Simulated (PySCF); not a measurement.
Molfile (atoms numbered from 1):
```
C5H13NSi2
     RDKit          3D

 21 21  0  0  0  0  0  0  0  0999 V2000
   -3.6119    0.3254   -0.0946 C   0  0  0  0  0  0  0  0  0  0  0  0
   -2.5571    0.2911    0.7251 C   0  0  0  0  0  0  0  0  0  0  0  0
   -1.4370   -0.6927    0.6655 C   0  0  0  0  0  0  0  0  0  0  0  0
    0.0443    0.0731   -0.2318 Si  0  0  1  0  0  4  0  0  0  0  0  0
    0.6501    1.6643    0.5965 C   0  0  0  0  0  0  0  0  0  0  0  0
    2.1745    1.7723    0.3945 C   0  0  0  0  0  0  0  0  0  0  0  0
    2.8965    0.0259    0.4915 Si  0  0  0  0  0  4  0  0  0  0  0  0
    1.5111   -0.8649   -0.0853 N   0  0  0  0  0  0  0  0  0  0  0  0
   -3.7571   -0.4308   -0.8730 H   0  0  0  0  0  0  0  0  0  0  0  0
   -4.3703    1.1078   -0.0131 H   0  0  0  0  0  0  0  0  0  0  0  0
   -2.4636    1.0800    1.4831 H   0  0  0  0  0  0  0  0  0  0  0  0
   -1.7403   -1.6091    0.1323 H   0  0  0  0  0  0  0  0  0  0  0  0
   -1.1007   -0.9869    1.6740 H   0  0  0  0  0  0  0  0  0  0  0  0
   -0.3737    0.2800   -1.6575 H   0  0  0  0  0  0  0  0  0  0  0  0
    0.1177    2.5598    0.2372 H   0  0  0  0  0  0  0  0  0  0  0  0
    0.4156    1.5755    1.6726 H   0  0  0  0  0  0  0  0  0  0  0  0
    2.6436    2.4739    1.1032 H   0  0  0  0  0  0  0  0  0  0  0  0
    2.3964    2.1559   -0.6165 H   0  0  0  0  0  0  0  0  0  0  0  0
    4.1065   -0.1595   -0.3723 H   0  0  0  0  0  0  0  0  0  0  0  0
    3.3033   -0.3552    1.8853 H   0  0  0  0  0  0  0  0  0  0  0  0
    1.5629   -1.8441   -0.3423 H   0  0  0  0  0  0  0  0  0  0  0  0
  1  2  2  0
  2  3  1  0
  3  4  1  0
  4  5  1  0
  5  6  1  0
  6  7  1  0
  7  8  1  0
  8  4  1  0
  1  9  1  0
  1 10  1  0
  2 11  1  0
  3 12  1  0
  3 13  1  0
  4 14  1  6
  5 15  1  0
  5 16  1  0
  6 17  1  0
  6 18  1  0
  7 19  1  0
  7 20  1  0
  8 21  1  0
M  END
```

Geometry: PBE0-D3(BJ)/def2-SVP; GIAO absolute shieldings from PySCF, gas phase, non-relativistic, averaged over equivalent atoms.

At WP04/pcSseg-1 (215 basis functions, 37 s wall time on 1 thread of an Intel Xeon Platinum 8488C, shared host):
```json
{"atoms": "C2", "σ (ppm)": "33.3"}
{"atoms": "C1", "σ (ppm)": "52.2"}
{"atoms": "C3", "σ (ppm)": "145.2"}
{"atoms": "C5", "σ (ppm)": "163.0"}
{"atoms": "C6", "σ (ppm)": "164.0"}
{"atoms": "Si4", "σ (ppm)": "344.2"}
{"atoms": "Si7", "σ (ppm)": "364.8"}
{"atoms": "N8", "σ (ppm)": "233.6"}
{"atoms": "H11", "σ (ppm)": "26.12"}
{"atoms": "H9", "σ (ppm)": "26.66"}
{"atoms": "H10", "σ (ppm)": "26.67"}
{"atoms": "H19", "σ (ppm)": "27.42"}
{"atoms": "H20", "σ (ppm)": "27.44"}
{"atoms": "H14", "σ (ppm)": "27.56"}
{"atoms": "H12", "σ (ppm)": "29.80"}
{"atoms": "H13", "σ (ppm)": "30.14"}
{"atoms": "H15", "σ (ppm)": "30.58"}
{"atoms": "H17", "σ (ppm)": "30.66"}
{"atoms": "H18", "σ (ppm)": "30.81"}
{"atoms": "H16", "σ (ppm)": "31.06"}
{"atoms": "H21", "σ (ppm)": "31.58"}
```

**Question.** Estimate the result of repeating the calculation with PBE0/pcSseg-1.

**Answer.** 
| atoms | σ at PBE0/pcSseg-1 | change |
| --- | --- | --- |
| C2 | 44.6 | +11.3 |
| C1 | 62.3 | +10.1 |
| C3 | 156.3 | +11.1 |
| C5 | 176.7 | +13.7 |
| C6 | 178.1 | +14.1 |
| Si4 | 348.7 | +4.5 |
| Si7 | 372.0 | +7.2 |
| N8 | 243.0 | +9.4 |
| H11 | 25.47 | -0.65 |
| H9 | 26.05 | -0.61 |
| H10 | 26.08 | -0.59 |
| H19 | 26.36 | -1.06 |
| H20 | 26.42 | -1.02 |
| H14 | 26.61 | -0.95 |
| H12 | 29.32 | -0.48 |
| H13 | 29.75 | -0.39 |
| H15 | 30.11 | -0.47 |
| H17 | 30.21 | -0.45 |
| H18 | 30.35 | -0.46 |
| H16 | 30.68 | -0.38 |
| H21 | 31.21 | -0.37 |

The largest change is at C6 (sp3 CH2 bonded to Si). Cost: 215 basis functions, 38 s wall time on 1 thread of an Intel Xeon Platinum 8488C, shared host. The order of the carbon signals is the same at both levels.
